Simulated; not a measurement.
The numbers below are computed, except where a source is named.
All-electron atom: Fr5+ in [Hg] 6p2. Level of theory: Dirac Kohn-Sham, PBE, spin-unpolarised, spherical densities, point nucleus; open shells are shared between the two j in proportion to 2j + 1 (a radial shooting solver on a logarithmic mesh with Libxc functionals).

Radial electron density D(r) = 4 pi r^2 rho(r):

```
   r/bohr * D(r) (the largest magnitude, 165, reaches the edge; | marks zero)
  0.00217 |               *
 0.002506 |                 *
 0.002917 |                    *
 0.003369 |                        *
 0.003922 |                           *
  0.00453 |                               *
 0.005274 |                                   *
  0.00609 |                                      *
  0.00709 |                                        *
 0.008188 |                                          *
 0.009457 |                                           *
  0.01101 |                                          *
  0.01271 |                                         *
   0.0148 |                                       *
  0.01709 |                                      *
   0.0199 |                                     *
  0.02298 |                                      *
  0.02675 |                                         *
   0.0309 |                                              *
  0.03568 |                                                  *
  0.04154 |                                                      *
  0.04798 |                                                      *
  0.05585 |                                                   *
   0.0645 |                                               *
  0.07509 |                                            *
  0.08672 |                                            *
    0.101 |                                               *
   0.1166 |                                                   *
   0.1347 |                                                   *
   0.1568 |                                              *
    0.181 |                                     *
   0.2108 |                               *
   0.2434 |                               *
   0.2834 |                                  *
   0.3272 |                                    *
    0.381 |                                *
     0.44 |                        *
   0.5081 |                *
   0.5915 |            *
   0.6832 |          *
   0.7953 |         *
   0.9185 |       *
    1.069 |     *
    1.235 |   *
    1.438 |  *
     1.66 | *
    1.917 |*
    2.232 |*
    2.578 *
    3.001 *
    3.466 *
    4.035 *
     4.66 *
    5.425 *
```

D(r) has 4 maxima, at r = 0.00976, 0.0457, 0.126, 0.319 bohr, and minima at 0.0196, 0.0807, 0.228 bohr, inside which lie 2.05, 10.97, 30.16 electrons.

Run time: the run behind this took 0.19 s on one thread (processor not recorded).
